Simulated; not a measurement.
Species: Bh XIII. Configuration: [Xe] 4f14 5d10 5f9 6s1 6p6 6d1 (not the ground configuration). All-electron calculation, scalar-relativistic Kohn-Sham, SCAN, spin-polarised, spherical densities, finite nucleus; open shells are filled with parallel spins first (spin-orbit coupling, left out, can overturn this in heavy ions); meta-GGA in the generalised Kohn-Sham scheme; Fermi nuclear charge, rms radius 5.97 fm (estimated from 0.836 A^(1/3) + 0.57 fm). Program: a radial shooting solver on a logarithmic mesh with Libxc functionals.

Unscreened Slater integrals over Kohn-Sham orbitals (hartree). They are taken over the spin-up orbitals.

\begin{tabular}{lr}
integral & value \\ \hline
F0(6d,6d) & 0.66350 \\
F2(6d,6d) & 0.36636 \\
F4(6d,6d) & 0.25498 \\
F0(6d,6p) & 0.71300 \\
F2(6d,6p) & 0.38018 \\
G1(6d,6p) & 0.44552 \\
G3(6d,6p) & 0.28807 \\
F0(6d,5f) & 0.79237 \\
F2(6d,5f) & 0.28747 \\
F4(6d,5f) & 0.15580 \\
G1(6d,5f) & 0.097700 \\
G3(6d,5f) & 0.094487 \\
G5(6d,5f) & 0.078827 \\
F0(6d,6s) & 0.74863 \\
G2(6d,6s) & 0.25013 \\
F0(6p,6p) & 0.78365 \\
F2(6p,6p) & 0.43540 \\
F0(6p,5f) & 0.90381 \\
F2(6p,5f) & 0.38198 \\
G2(6p,5f) & 0.17725 \\
G4(6p,5f) & 0.14561 \\
F0(6p,6s) & 0.83877 \\
G1(6p,6s) & 0.51902 \\
F0(5f,5f) & 1.2069 \\
F2(5f,5f) & 0.62283 \\
F4(5f,5f) & 0.41849 \\
F6(5f,5f) & 0.31232 \\
F0(5f,6s) & 1.0153 \\
G3(5f,6s) & 0.26069 \\
F0(6s,6s) & 0.91669 \\
\end{tabular}

Derived for the open shells (J is the average intra-shell exchange parameter used in DFT+U). 5f: F4/F2 = 0.672, F6/F2 = 0.501, J = (286 F2 + 195 F4 + 250 F6)/6435 = 0.05250 hartree. 6d: Racah B = F2/49 - 5 F4/441 = 0.004586 hartree, C = 35 F4/441 = 0.02024 hartree, C/B = 4.41, F4/F2 = 0.696, J = (F2 + F4)/14 = 0.04438 hartree.

The run behind this took 0.3 s of wall time on one thread (processor not recorded).
